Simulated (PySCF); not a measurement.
Trends in electronic spectra. Method used: TDDFT PBE0/def2-SVPD, vertical, gas phase, core orbitals frozen in the response (PySCF 2.14.0, density-fitted response routines). Geometries: GFN2-xTB; one conformer of each isolated species. Triplets are in the Tamm–Dancoff approximation. Ions are computed without counter-ions or solvent.

Question: Rank by computed lowest singlet excitation energy, lowest first.
A. `COC1=CON=C1F`
B. `[SiH3][Si@@H]1C=C(Cl)C1`
C. `ClC1=CC=CN=C1`
D. `Cc1nc(C(=O)[O-])c(F)s1`

Answer: D (3.73 eV), C (4.83 eV), B (5.49 eV), A (6.02 eV).

| SMILES | S1 (eV) | HOMO (eV) | gap (eV) | LUMO (eV) | f (S1) | T1 (eV) | S1 mainly |
| --- | --- | --- | --- | --- | --- | --- | --- |
| Cc1nc(C(=O)[O-])c(F)s1 | 3.73 | -2.11 | 4.78 | 2.67 | 0.000 | 3.44 | H-1→L (74%) |
| Clc1cccnc1 | 4.83 | -7.60 | 6.39 | -1.21 | 0.004 | 4.11 | H-1→L (99%) |
| [SiH3][Si@@H]1C=C(Cl)C1 | 5.49 | -7.40 | 6.64 | -0.77 | 0.005 | 4.18 | H→L (98%) |
| COc1conc1F | 6.02 | -7.38 | 6.77 | -0.60 | 0.084 | 4.17 | H→L (93%) |

H and L stand for HOMO and LUMO.

Cost: 4 timed runs behind this (TDDFT PBE0/def2-SVPD; inputs of 11 to 13 atoms) took 15 to 59 s of wall time each, on one thread of various AMD EPYC and Arm Neoverse processors (where recorded). Some hosts were shared with other jobs, which can slow a run.
